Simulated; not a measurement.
The numbers below are computed, except where a source is named.
Neutral titanium, 22 electrons, occupied as [Ar] 3d2 4s1.75 4p0.25 (fractional occupations, a model configuration).

Level of theory: Dirac Kohn-Sham, PBE, spin-unpolarised, spherical densities, point nucleus; open shells fill j = l - 1/2 first (a radial shooting solver on a logarithmic mesh with Libxc functionals).

Energy parts (eV):
part                      energy
total                 -23226.211
kinetic                23452.796
electron-nucleus      -55244.687
Hartree                 9706.668
exchange-correlation   -1140.987

Orbitals (lengths in bohr, moments of r in powers of bohr; <r^-3> diverges for s and p1/2; r(max) is where P^2 peaks):
| orbital | occ. | eigenvalue (eV) | <r^-3> | r(max) | <r^4> | small-component weight |
|---|---|---|---|---|---|---|
| 1s1/2 | 2 | -4868.381 | - | 0.04555 | 0.0001092 | 6.21e-03 |
| 2s1/2 | 2 | -537.1138 | - | 0.2689 | 0.02747 | 1.08e-03 |
| 2p1/2 | 2 | -448.2919 | - | 0.2181 | 0.02171 | 1.06e-03 |
| 2p3/2 | 4 | -442.5195 | 260.0 | 0.2203 | 0.02241 | 1.05e-03 |
| 3s1/2 | 2 | -62.9459 | - | 0.8696 | 2.225 | 2.22e-04 |
| 3p1/2 | 2 | -39.6174 | - | 0.8978 | 3.347 | 1.90e-04 |
| 3p3/2 | 4 | -38.9598 | 29.82 | 0.9042 | 3.451 | 1.88e-04 |
| 3d3/2 | 2 | -4.5904 | 1.950 | 0.9797 | 36.41 | 9.89e-05 |
| 3d5/2 | 0 | -4.5440 | 1.926 | 0.9820 | 37.06 | 9.83e-05 |
| 4s1/2 | 1.75 | -4.6650 | - | 2.909 | 332.2 | 2.24e-05 |
| 4p1/2 | 0.25 | -1.6479 | - | 3.773 | 1363 | 1.20e-05 |
| 4p3/2 | 0 | -1.6204 | 1.254 | 3.800 | 1404 | 1.18e-05 |

The highest occupied level is 4p1/2 at -1.648 eV. The configuration is held as typed, so some empty levels lie below it. Summed over all electrons, <r^2> = 50.04 bohr^2, which gives a Langevin (diamagnetic) susceptibility term of -39.6 x 10^-6 cm^3/mol. The density falls to 0.001 e/bohr^3 at r = 4.88 bohr.

Run time: the run behind this took 0.17 s on one thread (processor not recorded).
